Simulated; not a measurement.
The numbers below are computed, except where a source is named.
Polarisability of the hassium ion Hs5+, [Rn] 5f14 6d3, at imaginary frequency. Level of theory: scalar-relativistic Kohn-Sham, LB94 model potential, spin-polarised, spherical densities, finite nucleus; open shells are filled with parallel spins first (spin-orbit coupling, left out, can overturn this in heavy ions); Fermi nuclear charge, rms radius 5.97 fm (estimated from 0.836 A^(1/3) + 0.57 fm) (a radial shooting solver on a logarithmic mesh with Libxc functionals). Response by self-consistent Sternheimer equations with the Hartree and adiabatic LDA kernel, the relativistic mass of each level held fixed and spin-orbit coupling left out.

| w (hartree) | alpha1(iw) (bohr^3) |
|---|---|
| 0.00266 | 5.070 |
| 0.0143 | 5.069 |
| 0.0360 | 5.065 |
| 0.0697 | 5.051 |
| 0.118 | 5.015 |
| 0.186 | 4.937 |
| 0.280 | 4.786 |
| 0.413 | 4.519 |
| 0.605 | 4.094 |
| 0.892 | 3.494 |
| 1.35 | 2.740 |
| 2.12 | 1.900 |
| 3.59 | 1.102 |
| 6.94 | 0.4797 |
| 17.5 | 0.1166 |

Static values: alpha1 = 5.070 bohr^3 (0.7513 angstrom^3; uncoupled 8.161). C6 = 30.30, triple-dipole C9 = 103.7 atomic units. One-pole (London) frequency 4 C6 / (3 alpha1^2) = 1.572 hartree, against 2.414 for minus the highest occupied eigenvalue.

Timing: the calculation behind this took 2 s on one thread (processor not recorded).
